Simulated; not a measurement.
`[CH3][Mg][O][SiH3]` + `CC1(S)C=N1` → `[SiH3][O][Mg][SH]` + `CC1(C)C=N1`  (formal exchange of groups at a Mg–C bond)

Gas-phase electronic energies from the program, PBE0-D4/def2-TZVP geometries. CBS: MP2 limit from def2 TZ/QZ plus the TZ coupled-cluster correction, frozen cores. For Mg outer-core shells are correlated without core-valence functions, which leaves a few kJ/mol of doubt a bond. One conformer a species, not always the lowest.

| species | CCSD(T)/CBS(def2) energy (Eh) |
| --- | --- |
| `[CH3][Mg][O][SiH3]` | -605.89973 |
| `CC1(S)C=N1` | -569.55979 |
| `[SiH3][O][Mg][SH]` | -964.46537 |
| `CC1(C)C=N1` | -211.05149 |

Q: Work out ΔE.

A: ΔE = (-964.46537) + (-211.05149) − (-605.89973) − (-569.55979) = -0.05734 Eh = -150.5 kJ/mol.

Largest T1 diagnostic among the species: 0.012.

In def2-TZVPP, CCSD(T) changes the Hartree–Fock value by +23.4 kJ/mol (the triples alone add +4.5 kJ/mol) and MP2 changes it by +24.6 kJ/mol. From PBE to PBE0 (25 % exact exchange), in def2-TZVPP and without D4, ΔE moves by −10.5 kJ/mol.

Wall times of runs on species here (8 to 12 atoms): PBE0-D4/def2-TZVPP single point (4 runs), 1.9 to 3.8 s each on 2 to 4 threads; PBE0-D4/def2-TZVP vibrational analysis (2 runs), 2 to 2.2 min each on 2 threads. The processor was Arm Neoverse V2 (where recorded). Some hosts were shared, and the program was a development build.
